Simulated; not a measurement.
Reaction (redistribution): `BB(C)[SiH2]F` + `BN(C)C` → `BB(C)C` + `BN(C)[SiH2]F`

Computed with an electronic-structure code on PBE0-D4/def2-TZVP structures; ΔE is electronic, products minus reactants. CCSD(T)/CBS adds triple-zeta CCSD(T) − MP2 to the extrapolated MP2 energy (def2 sets, frozen cores). DFT in def2-TZVPP. B3LYP here is the variant with VWN-RPA as its local correlation; programs differ in this. One conformer a species, not always the lowest.

```
             level  ΔE (kcal/mol)  difference from CCSD(T)/CBS
         r2SCAN-D4          -28.9                          2.5
           PBE0-D4          -27.6                          3.8
          B3LYP-D4          -29.2                          2.2
           ωB97M-V          -31.3                          0.1
            B2PLYP          -30.8                          0.6
               PBE          -24.9                          6.5
            r2SCAN          -28.8                          2.6
              PBE0          -27.5                          3.9
             B3LYP          -28.9                          2.5
     HF/def2-TZVPP          -34.4                         -3.0
SCS-MP2/def2-TZVPP          -32.7                         -1.3
   CCSD/def2-TZVPP          -31.4                          0.0
     HF/def2-QZVPP          -34.7                         -3.3
    MP2/def2-QZVPP          -33.6                         -2.2
SCS-MP2/def2-QZVPP          -33.1                         -1.7
    CCSD/CBS(def2)          -32.0                         -0.6
       CCSD(T)/CBS          -31.4                            0
```

Largest T1 diagnostic among the species: 0.013.

From PBE to PBE0 (25 % exact exchange), in def2-TZVPP and without D4, ΔE moves by −2.6 kcal/mol. In def2-TZVPP, CCSD(T) changes the Hartree–Fock value by +3.5 kcal/mol (the triples alone add +0.6 kcal/mol) and MP2 changes it by +1.2 kcal/mol.

CCSD(T)/CBS has its own doubt, a few kJ/mol and more with outer-core shells, so smaller differences from it don't rank the levels.

Wall times of runs on species here (12 atoms): PBE0-D4/def2-TZVPP single point (4 runs), 2.7 to 6 s each on 2 to 4 threads; r2SCAN-D4/def2-TZVPP single point (4 runs), 4.6 to 10 s each on 2 to 4 threads; wB97M-V/def2-TZVPP single point (4 runs), 11 to 23 s each on 2 to 4 threads; MP2/def2-QZVPP single point (4 runs), 21 to 55 s each on 2 to 4 threads; PBE0-D4/def2-TZVP relaxation (4 runs), 22 to 37 s each on 2 to 4 threads; PBE0-D4/def2-TZVP vibrational analysis (2 runs), 2.4 to 5 min each on 2 threads. They ran on Arm Neoverse V1 or Arm Neoverse V2 (where recorded). Some hosts were shared, and the program was a development build.
